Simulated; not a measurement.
Basis sets compared for Pt(dmpe)Me2 (C8H22P2Pt). Charge 0, multiplicity 1. Geometry PBE-D4/def2-SVP. The program on 6 threads of Intel Xeon on a shared host; times are rough, and most runs start from earlier orbitals.

```xyz
33

Pt    0.254    1.140   -0.406
P     0.782   -0.148    1.434
C     2.495   -0.837    1.484
C     0.565    0.501    3.145
C    -0.300   -1.680    1.417
C    -0.538   -2.149   -0.024
P    -0.968   -0.684   -1.116
C    -2.803   -0.558   -0.955
C    -0.763   -1.347   -2.823
H     2.656   -1.504    2.356
H     3.211    0.007    1.523
H     2.686   -1.396    0.546
H     0.808   -0.257    3.918
H    -0.481    0.841    3.271
H     1.227    1.381    3.273
H    -1.260   -1.383    1.892
H     0.139   -2.484    2.047
H    -1.324   -2.932   -0.082
H     0.391   -2.587   -0.449
H    -3.319   -1.495   -1.250
H    -3.058   -0.305    0.093
H    -3.153    0.277   -1.595
H    -1.376   -2.254   -3.003
H    -1.058   -0.554   -3.539
H     0.307   -1.578   -2.994
C    -0.204    2.264   -2.131
H     0.481    1.956   -2.954
H    -0.057    3.351   -1.965
H    -1.246    2.113   -2.491
C     1.335    2.820    0.261
H     0.611    3.616    0.547
H     1.960    3.224   -0.564
H     1.999    2.640    1.134
```

In the def2 sets Pt takes a core potential; there is no spin–orbit coupling.

Binding counts from free atoms (Pt triplet, P quartet, C triplet, H doublet) in the same basis, without a counterpoise term.

| level | functions | energy (Eh) | HOMO (eV) | LUMO (eV) | binding per atom (eV) | wall time |
| --- | --- | --- | --- | --- | --- | --- |
| PBE-D4/def2-SVP | 290 | -1119.1015 | -4.54 | -0.49 | 4.00 | 4.5 s |
| PBE0-D4/def2-SVP | 290 | -1119.1725 | -5.67 | 0.21 | 3.95 | 8.5 s |

(1) Estimate the rows for PBE-D4/def2-TZVP (with forces), PBE0-D4/def2-TZVP.

## Answers

(1) 
```csv
level,functions,energy (Eh),HOMO (eV),LUMO (eV),binding per atom (eV),wall time
PBE-D4/def2-TZVP (with forces),494,-1119.7110,-4.64,-0.74,3.99,13 s
PBE0-D4/def2-TZVP,494,-1119.7697,-5.74,0.02,3.94,24 s
```
